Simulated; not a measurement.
Reactions of `B[SiH](S)[SiH2]C`.

Computed with an electronic-structure code on PBE0-D4/def2-TZVP structures; ΔE is electronic, products minus reactants. CCSD(T)/CBS adds triple-zeta CCSD(T) − MP2 to the extrapolated MP2 energy (def2 sets, frozen cores). This one scheme is used for every species. Double bonds are as drawn, so ΔE can hold a change between cis and trans. Functionals use def2-TZVPP. For As, Ge outer-core shells are correlated without core-valence functions, which leaves a few kJ/mol of doubt a bond. Scalar relativity is left out up to krypton. One conformer a species, not always the lowest.

| reaction | PBE0-D4 (eV) | B2PLYP (eV) | MP2/CBS(def2) (eV) | ωB97M-V (eV) | CCSD(T)/CBS(def2) (eV) |
| --- | --- | --- | --- | --- | --- |
| `B[SiH](S)[SiH2]C` + H₂ → `C[SiH2][SiH2]S` + BH₃ | -0.22 | -0.38 | -0.31 | -0.34 | -0.30 |
| `B[SiH](S)[SiH2]C` + `C=CNC` → `BN(C)C=C` + `C[SiH2][SiH2]S` | -1.73 | -1.85 | -1.92 | -1.85 | -1.85 |
| `B[SiH](S)[SiH2]C` + `[AsH3]` → `B[AsH2]` + `C[SiH2][SiH2]S` | -0.36 | -0.43 | -0.48 | -0.39 | -0.42 |
| `B[SiH](S)[SiH2]C` + `B/C=N/C` → `B[SiH](B)[SiH2]C` + `C/N=C/S` | 0.84 | 0.94 | 0.98 | 0.96 | 0.96 |
| `B[SiH](S)[SiH2]C` + `CO[SiH2]Cl` → `C[SiH2]O[SiH2]Cl` + `B[SiH](C)S` | -1.90 | -2.11 | -2.24 | -2.12 | -2.12 |
| `B[SiH](S)[SiH2]C` + `BO[SiH](C)F` → `C[SiH2][SiH2]S` + `BBO[SiH](C)F` | 0.08 | 0.04 | 0.09 | 0.05 | 0.08 |
| `B[SiH](S)[SiH2]C` + `NCS` → `BNCS` + `C[SiH2][SiH2]S` | -1.77 | -1.89 | -1.86 | -1.86 | -1.80 |
| `B[SiH](S)[SiH2]C` + `[SiH3]C[AsH2]` → `B[AsH]C[SiH3]` + `C[SiH2][SiH2]S` | -0.39 | -0.43 | -0.51 | -0.41 | -0.44 |
| `B[SiH](S)[SiH2]C` + `[CH3][GeH2][CH3]` → `B[SiH](C)S` + `C[SiH2][GeH2][CH3]` | -0.17 | -0.21 | -0.22 | -0.23 | -0.20 |
| `B[SiH](S)[SiH2]C` + `C[NH][ZnH]` → `C[SiH2][NH][ZnH]` + `B[SiH](C)S` | -1.40 | -1.58 | -1.70 | -1.62 | -1.60 |

Largest T1 diagnostic: 0.015, for `C[NH][ZnH]`.

Wall times of runs on species here (2 to 15 atoms): PBE0-D4/def2-TZVPP single point (24 runs), 0.05 to 8.5 s each on 2 to 4 threads, plus one NVIDIA H100 GPU for one of the runs; PBE0-D4/def2-TZVP vibrational analysis (19 runs), 0.15 s to 5.8 min each on 2 to 4 threads. They ran on various AMD EPYC, Arm Neoverse and Intel Xeon processors (where recorded). Some hosts and some GPUs were shared with other jobs. The program was a development build.
